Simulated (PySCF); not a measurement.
Ionisation energy of No⁸⁶⁺ by level of theory

No⁸⁶⁺ [Ne] 3s2 3p4 (3P) → No⁸⁷⁺ [Ne] 3s2 3p3 (4S), as a difference of total energies. Calculation: PySCF 2.14, in an even-tempered Gaussian basis (16 s from 32 bohr⁻², ratio 2.5; 13 p from 42 bohr⁻², ratio 2.5; 4 d from 160 bohr⁻², ratio 2.7; 4 f from 250 bohr⁻², ratio 2.7); the spin-free X2C one-electron Hamiltonian (Gaussian nucleus). Correlated levels: outer shells: 1s2 frozen; virtual orbitals above 40 to 60 times the deepest correlated orbital energy dropped. The calculations carry no spin-orbit coupling.

| method | ionisation energy (eV) |
| --- | --- |
| UHF | 13277.8 |
| LDA | 13279.3 |
| PBE | 13282.4 |
| PBE0 | 13281.8 |
| r2SCAN | 13281.9 |
| revPBE | 13282.3 |
| B2PLYP | 13281.3 |
| MP2 (outer shells) | 13279.3 |
| SCS-MP2 (outer shells) | 13279.4 |

Spin-orbit coupling is strong in these open shells (close to jj coupling). The scalar numbers leave it out and a first-order estimate fails, so it can dominate the gap to the real levels.

The ground level that NIST lists for one species does not belong to the high-spin term computed here, so part of any gap is the choice of state.

Breit and QED terms and the two-electron picture change are absent.

For comparison: 12800 ± 240 eV (theoretical estimate listed by NIST; NIST Atomic Spectra Database, ionization energies).
